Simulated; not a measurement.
Problem. The mean radii <r> (bohr) of the occupied orbitals of an atom or ion are listed with their occupations. Method: Dirac Kohn-Sham, AM05, spin-unpolarised, spherical densities, point nucleus; computed with a radial shooting solver on a logarithmic mesh with Libxc functionals.

orbital  occ.       <r>
1s1/2       2  0.009724
2s1/2       2   0.03998
2p1/2       2   0.03116
2p3/2       4   0.04463
3s1/2       2    0.1062
3p1/2       2   0.09852
3p3/2       4    0.1225
3d3/2       4    0.1044
3d5/2       6    0.1109
4s1/2       2    0.2283
4p1/2       2    0.2244
4p3/2       4    0.2683
4d3/2       4    0.2597
4d5/2       6    0.2712
4f5/2       6    0.2504
4f7/2       8    0.2558
5s1/2       2    0.4517
5p1/2       2    0.4603
5p3/2       4    0.5468
5d3/2       4    0.5784
5d5/2       6    0.6041
6s1/2       2    0.9236
6p1/2       2    0.9887
5f5/2       6    0.7021
5f7/2       8    0.7189
6p3/2       3     1.222
6d3/2       4     1.591
7s1/2       2     2.278
6d5/2       6     1.711
7d3/2       1     10.36

Name the element and its charge. Open shells, if any, fill j = l - 1/2 first.

Solution. Z = 112, copernicium, charge 0: Cn in [Hg] 5f14 6p5 6d10 7s2 7d1. The 1s radius gives Z: for a bare nucleus <r> = (2 gamma + 1)/(2Z) with gamma = sqrt(1 - (Z/c)^2), 0.009609 bohr for Z = 112, and screening makes it slightly larger (0.009724 here). The occupations add up to 112, and the charge is Z minus that.

Cost: the calculation behind this needed 0.41 s of wall time on one thread (processor not recorded).
